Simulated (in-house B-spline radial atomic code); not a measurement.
# Ionising At LV (At54+) with different functionals

Computed with a B-spline radial code for spherical atoms: scalar-relativistic (spin-free X2C) Hamiltonian, Fermi nucleus of rms radius 5.53912 fm, spin-polarised at highest spin, spherical fractional occupations for the functionals. The ionisation energy is the difference of two self-consistent energies, [Ar] 3d10 4s2 4p1 → [Ar] 3d10 4s2, without Breit or QED terms; ε is the level of the shell that loses the electron (its least bound occupied spin orbital). There is no spin-orbit coupling in this Hamiltonian.

Hybrids are left out here: with spherical fractional occupations of an open shell their exact exchange keeps a self-interaction that integer-occupation calculations don't have.

| method | rung | ΔSCF (eV) | -ε(4p) (eV) |
| --- | --- | --- | --- |
| OLYP | GGA | 3249.6 | 3218.5 |
| PBE | GGA | 3249.0 | 3216.3 |
| TPSS | meta-GGA | 3248.0 | 3216.0 |
| revTPSS | meta-GGA | 3247.3 | 3215.6 |

(1) How do they compare with the NIST value?

Answers

(1) NIST lists 3388 eV ± 5 (tabulated theory, ground level to ground level). Errors run from -140.7 to -138.4 eV. The correlated functionals all miss on the same side by more than they spread, so the cause is common to them (spin-orbit coupling, Breit-QED terms, multiplet and fine-structure energies, or a listed next ion that isn't the cheapest removal here) and closeness doesn't rank the functionals.

Cost: 4 timed runs behind this took 0.18 to 0.37 s of wall time each, on one thread (processor not recorded).
